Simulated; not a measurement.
Neutral lanthanum, 57 electrons, occupied as [Xe] 5d1 6s1 6p1 (not the ground configuration).

Calculated with a radial shooting solver on a logarithmic mesh with Libxc functionals: scalar-relativistic Kohn-Sham, SOGGA, spin-polarised, spherical densities, point nucleus; open shells are filled with parallel spins first (spin-orbit coupling, left out, can overturn this in heavy ions).

Energy parts (eV):
| part | energy |
|---|---|
| total | -231011.71 |
| kinetic | 244357.72 |
| electron-nucleus | -559131.60 |
| Hartree | 89187.04 |
| exchange-correlation | -5424.87 |

Orbitals (lengths in bohr, moments of r in powers of bohr; r(max) is where P^2 peaks):
orbital  occ.  eigenvalue (eV)      <r^4>   r(max)
1s up       1        -38735.22  1.920e-06  0.01608
1s down     1        -38735.21  1.920e-06  0.01608
2s up       1        -6167.165  0.0003189  0.09097
2s down     1        -6167.130  0.0003189  0.09097
2p up       3        -5528.192  0.0002327  0.07314
2p down     3        -5528.162  0.0002327  0.07314
3s up       1        -1319.517    0.01310   0.2605
3s down     1        -1319.492    0.01310   0.2605
3p up       3        -1115.496    0.01369   0.2549
3p down     3        -1115.469    0.01369   0.2549
3d up       5        -822.1963    0.01147   0.2101
3d down     5        -822.1628    0.01147   0.2101
4s up       1        -266.9981     0.3394   0.6083
4s down     1        -266.9343     0.3394   0.6084
4p up       3        -200.6391     0.4468   0.6355
4p down     3        -200.5764     0.4465   0.6355
4d up       5        -104.6286     0.7628   0.6719
4d down     5        -104.5563     0.7610   0.6719
5s up       1         -39.9626      10.95    1.409
5s down     1         -39.5642      10.70    1.407
5p up       3         -23.4826      21.06    1.589
5p down     3         -22.9251      20.12    1.583
5d up       1          -4.2008      201.2    2.217
5d down     0          -3.0720      150.1    2.159
6s up       1          -4.6529      636.2    3.770
6p up       1          -2.0900       1885    4.743

The highest occupied level is 6p up at -2.090 eV. The configuration is held as typed, so some empty levels lie below it. Spin moment in Bohr magnetons: 3. The density falls to 0.001 e/bohr^3 at r = 5.60 bohr.

The run behind this took 0.26 s (wall time) on one thread (processor not recorded).
